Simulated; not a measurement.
C₃H₇AlO (`CO[CH]1[CH2][AlH]1`), relaxed with RKS PBE0-D4/def2-TZVP from a PBE-D4/def2-SVP geometry. The force threshold is 0.005 eV/Å; the program also tests the step.

The species carries charge 0 and has multiplicity 1.

Start:

```xyz
12

C     1.642    1.118   -0.253
O     0.540    0.800    0.562
C    -0.040   -0.437    0.258
C    -1.422   -0.708    0.899
Al   -1.470   -0.876   -1.035
H     2.008    2.119    0.049
H     2.479    0.385   -0.141
H     1.357    1.137   -1.335
H     0.670   -1.287    0.411
H    -1.475   -1.382    1.774
H    -1.922    0.258    1.139
H    -2.368   -1.126   -2.328
```

```json
{"step": "1", "energy (eV)": "-11859.5966", "largest force (eV/Å)": "0.529", "largest move (Å)": "0.000"}
{"step": "2", "energy (eV)": "-11859.6439", "largest force (eV/Å)": "0.249", "largest move (Å)": "0.031"}
{"step": "3", "energy (eV)": "-11859.6515", "largest force (eV/Å)": "0.072", "largest move (Å)": "0.028"}
{"step": "4", "energy (eV)": "-11859.6521", "largest force (eV/Å)": "0.042", "largest move (Å)": "0.008"}
{"step": "5 (rejected)", "energy (eV)": "-11859.6521", "largest force (eV/Å)": "0.040", "largest move (Å)": "0.008"}
{"step": "6", "energy (eV)": "-11859.6523", "largest force (eV/Å)": "0.007", "largest move (Å)": "0.004"}
{"step": "7", "energy (eV)": "-11859.6524", "largest force (eV/Å)": "0.011", "largest move (Å)": "0.007"}
{"step": "8", "energy (eV)": "-11859.6524", "largest force (eV/Å)": "0.005", "largest move (Å)": "0.001"}
```

End:

```xyz
12

C     1.629    1.106   -0.258
O     0.527    0.804    0.549
C    -0.049   -0.427    0.231
C    -1.416   -0.699    0.903
Al   -1.480   -0.873   -1.002
H     2.002    2.085    0.046
H     2.434    0.367   -0.140
H     1.345    1.133   -1.320
H     0.649   -1.259    0.405
H    -1.442   -1.373    1.756
H    -1.904    0.249    1.159
H    -2.296   -1.115   -2.329
```

Hardware: 4 threads of an AMD EPYC 9R45 on a shared host. Wall time 12 s, peak host memory 0.52 GiB.
